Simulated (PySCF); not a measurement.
BaCl (SMILES [Cl][Ba]), doublet, at a GFN2-xTB geometry (such geometries of metal compounds can be far from the true shape) (the spin is typed, not shown lowest) (core potentials on Ba).

Input for PySCF:
```python
from pyscf import gto, scf, dft

mol = gto.Mole()
mol.atom = '''
    Ba   -0.00000000   -0.00000000   -0.58554041
    Cl    0.00000000    0.00000000    1.92883900
'''
mol.basis = 'def2-svp'
mol.ecp = {'Ba': 'def2-svp'}
mol.spin = 1
mol.verbose = 4
mol.build()

mf = dft.UKS(mol)
mf.xc = 'wb97m_v'
mf.kernel()
```

Question: What is the computed HOMO energy (WB97M-V/def2-SVP run with PySCF)?

Answer: -4.79 eV

Question: What nuclear repulsion energy does WB97M-V/def2-SVP give?

Answer: 35.7783 Eh

Question: Predict the <S^2> from WB97M-V/def2-SVP.

Answer: 0.750

Question: What is the computed number of basis functions (WB97M-V/def2-SVP)?

Answer: 41

These values belong to the state on which the SCF converged, which isn't shown to be the lowest.
